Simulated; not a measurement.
Results of a calculation; reference values are marked as such.
Tc3+, configuration [Kr] 4d3 5s1 (not the ground configuration).

Level of theory: scalar-relativistic Kohn-Sham, r2SCAN, spin-polarised, spherical densities, finite nucleus; open shells are filled with parallel spins first (spin-orbit coupling, left out, can overturn this in heavy ions); meta-GGA in the generalised Kohn-Sham scheme; Fermi nuclear charge, rms radius 4.4112 fm (a radial shooting solver on a logarithmic mesh with Libxc functionals).

Energy parts (Ry):
| part | energy |
|---|---|
| total | -8568.11684 |
| kinetic | 8847.76246 |
| electron-nucleus | -20544.39343 |
| Hartree | 3383.84079 |
| exchange-correlation | -255.32666 |

Orbitals (lengths in bohr, moments of r in powers of bohr; r(max) is where P^2 peaks):
| orbital | occ. | eigenvalue (Ry) | <1/r> | <r> | r(max) | <r^2> |
|---|---|---|---|---|---|---|
| 1s up | 1 | -1539.756 | 44.70 | 0.03429 | 0.02228 | 0.001587 |
| 1s down | 1 | -1539.755 | 44.70 | 0.03429 | 0.02228 | 0.001587 |
| 2s up | 1 | -222.9400 | 10.10 | 0.1495 | 0.1261 | 0.02636 |
| 2s down | 1 | -222.8878 | 10.10 | 0.1495 | 0.1261 | 0.02635 |
| 2p up | 3 | -199.6147 | 9.793 | 0.1304 | 0.1009 | 0.02077 |
| 2p down | 3 | -199.5762 | 9.794 | 0.1304 | 0.1009 | 0.02077 |
| 3s up | 1 | -41.44140 | 3.492 | 0.4143 | 0.3716 | 0.1966 |
| 3s down | 1 | -41.42247 | 3.491 | 0.4143 | 0.3717 | 0.1966 |
| 3p up | 3 | -33.71655 | 3.318 | 0.4156 | 0.3652 | 0.2009 |
| 3p down | 3 | -33.69183 | 3.317 | 0.4156 | 0.3654 | 0.2008 |
| 3d up | 5 | -21.26147 | 3.082 | 0.3989 | 0.3121 | 0.1909 |
| 3d down | 5 | -21.21626 | 3.081 | 0.3988 | 0.3123 | 0.1907 |
| 4s up | 1 | -8.21509 | 1.295 | 1.051 | 0.9487 | 1.248 |
| 4s down | 1 | -7.97957 | 1.305 | 1.045 | 0.9436 | 1.234 |
| 4p up | 3 | -6.06591 | 1.165 | 1.151 | 1.017 | 1.511 |
| 4p down | 3 | -5.80792 | 1.177 | 1.142 | 1.012 | 1.484 |
| 4d up | 3 | -2.96040 | 0.8933 | 1.471 | 1.215 | 2.533 |
| 4d down | 0 | -2.64093 | 0.9144 | 1.442 | 1.199 | 2.438 |
| 5s up | 1 | -2.24851 | 0.5185 | 2.519 | 2.327 | 7.088 |

The highest occupied level is 5s up at -30.593 eV. The configuration is held as typed, so some empty levels lie below it. The density falls to 0.001 e/bohr^3 at r = 3.70 bohr. Summed over all electrons, <r^2> = 29.84 bohr^2, which gives a Langevin (diamagnetic) susceptibility term of -23.6 x 10^-6 cm^3/mol.

The calculation behind this took 0.16 s of wall time on one thread (processor not recorded).
